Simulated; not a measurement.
Task: The plutonium ion Pu72+, 22 electrons, occupied as [Ar] 3d4. All-electron calculation, scalar-relativistic Kohn-Sham, PBEsol, spin-polarised, spherical densities, finite nucleus; open shells are filled with parallel spins first (spin-orbit coupling, left out, can overturn this in heavy ions); Fermi nuclear charge, rms radius 5.8948 fm. Program: a radial shooting solver on a logarithmic mesh with Libxc functionals. Some entries of the table are withheld. Estimate them.

| orbital | occ. | eigenvalue (Ry) | <1/r> (bohr^-1) | <r^2> (bohr^2) |
|---|---|---|---|---|
| 1s up | 1 | -9397.887 | 127.4 | 0.0002464 |
| 1s down | 1 | -9397.849 | 127.4 | 0.0002464 |
| 2s up | 1 | -2104.345 | 30.20 | 0.003633 |
| 2s down | 1 | -2102.439 | 30.23 | 0.003628 |
| 2p up | 3 | -1809.373 | 24.95 | (1) |
| 2p down | 3 | -1807.717 | 24.97 | (2) |
| 3s up | 1 | -801.6828 | 11.65 | 0.02158 |
| 3s down | 1 | -799.2703 | 11.62 | 0.02164 |
| 3p up | 3 | -717.9229 | 10.18 | 0.02268 |
| 3p down | 3 | -715.5873 | 10.16 | 0.02275 |
| 3d up | 4 | -656.9071 | 9.425 | 0.01821 |
| 3d down | 0 | -653.9614 | 9.411 | 0.01829 |

Result: 
(1) 2p up <r^2> (bohr^2): 0.003268
(2) 2p down <r^2> (bohr^2): 0.003262

Time and hardware: the run behind this took 0.16 s of wall time on one thread (processor not recorded).
